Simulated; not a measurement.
All-electron atom: No+ in [Rn] 5f14 7p1 (not the ground configuration). Method: scalar-relativistic Kohn-Sham, r2SCAN, spin-polarised, spherical densities, finite nucleus; open shells are filled with parallel spins first (spin-orbit coupling, left out, can overturn this in heavy ions); meta-GGA in the generalised Kohn-Sham scheme; Fermi nuclear charge, rms radius 5.9 fm (estimated from 0.836 A^(1/3) + 0.57 fm); computed with a radial shooting solver on a logarithmic mesh with Libxc functionals.

Normalised radial functions P(r) = r R(r), r in bohr:

```
   r/bohr * 6p down, o 5f up, + 7p up (the largest magnitude, 1.06, reaches the edge; | marks zero, & curves that meet)
 0.001122                             &
 0.001317                             &
 0.001558                             &
 0.001828                             &
 0.002163                             &
 0.002538                             &
 0.003003                             &
 0.003524                             &*
 0.004168                             &*
 0.004891                             &*
 0.005786                             &*
  0.00679                             &*
 0.008032                             & *
 0.009426                             o+*
  0.01115                             o+ *
  0.01309                             o+ *
  0.01548                             o+  *
  0.01816                             o+  *
  0.02149                             o+  *
  0.02522                             o+   *
  0.02983                             o+  *
    0.035                             o+  *
  0.04141                             |&*
  0.04859                             +&
  0.05748                            *+ o
  0.06746                         *  +|  o
   0.0798                        *   +|   o
  0.09364                       *   + |     o
   0.1108                        *   +|       o
     0.13                          * +|          o
   0.1538                             +*           o
   0.1805                             |+   *        o
   0.2135                             | +     *     o
   0.2505                             | +     *   o
   0.2963                             |+  *   o
   0.3477                           *+|o
   0.4114                    * o    + |
   0.4827              o  *        +  |
   0.5711       o          *       +  |
   0.6701   o                    *   +|
   0.7927  o                          |+  *
   0.9303   o                         |   +         *
      1.1       o                     |    +               *
    1.291          o                  |    +                  *
    1.528               o             |   +                  *
    1.793                  o          |+                  *
    2.121                      o    + |             *
    2.489                       +o    |         *
    2.944                   +      o  |    *
    3.455                 +         o |  *
    4.087                +           o|*
    4.796                +           o*
    5.673                  +          &
    6.657                     +       &
    7.875                        +    &
    9.242                          +  &
    10.93                            +&
    12.83                             &
    15.18                             &
```

6p down: eigenvalue -35.389 eV, 4 radial nodes at r = 0.0517, 0.147, 0.332, 0.736 bohr, <r> = 1.55 bohr, 90 % of the charge inside 2.25 bohr. 5f up: eigenvalue -14.841 eV, 1 radial node at r = 0.357 bohr, <r> = 1.05 bohr, 90 % of the charge inside 1.69 bohr. 7p up: eigenvalue -6.356 eV, 5 radial nodes at r = 0.0517, 0.146, 0.331, 0.723, 1.90 bohr, <r> = 4.80 bohr, 90 % of the charge inside 6.88 bohr.

Cost: the calculation behind this took 0.44 s of wall time on one thread (processor not recorded).
